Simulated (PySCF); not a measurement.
**A survey of ³³S NMR shifts**

Isolated molecule, equivalent nuclei averaged, no relativistic terms, a single conformation. GFN2-xTB structure; NMR shieldings at PBE0/pcSseg-1/GIAO; PySCF.

Shieldings were converted by a linear fit to measured shifts: ³³S (scatter 33.3 ppm rms vs sulfate, solution or neat liquid). A few per cent of atoms miss by over 2 rms, more outside the fitted compound classes.

(1) Give the ³³S shifts of `C=C(SC)[Si@H](C)C[SiH2]N`, `N#CSc1ccccc1`.

(2) Order these by ³³S shift, lowest first.
A. S=C=Nc1ccccc1
B. C=CN([SiH2]S[SiH3])C(C)C
C. c1cc2ccsc2cn1
D. c1ccc2sncc2c1
E. N#Cc1cccc(S)c1

Answers

(1) 
```tsv
compound	environment	δ (ppm)
C=C(SC)[Si@H](C)C[SiH2]N	sulfide sulfur	-280
N#CSc1ccccc1	sulfide sulfur	-303
```

(2) B (-626 ppm, sulfur bonded to 2 Si), A (-478 ppm, thione sulfur), E (-308 ppm, thiol sulfur), C (-152 ppm, aromatic ring sulfur), D (14 ppm, aromatic ring sulfur).

Run times: 7 timed runs behind this (PBE0/pcSseg-1 NMR shielding; inputs of 14 to 24 atoms) took 24 s to 3.1 min of wall time each (median 30 s), on one thread of Arm Neoverse N1 or Intel Xeon at 2.5 GHz (where recorded). Some hosts were shared, so the times are rough.
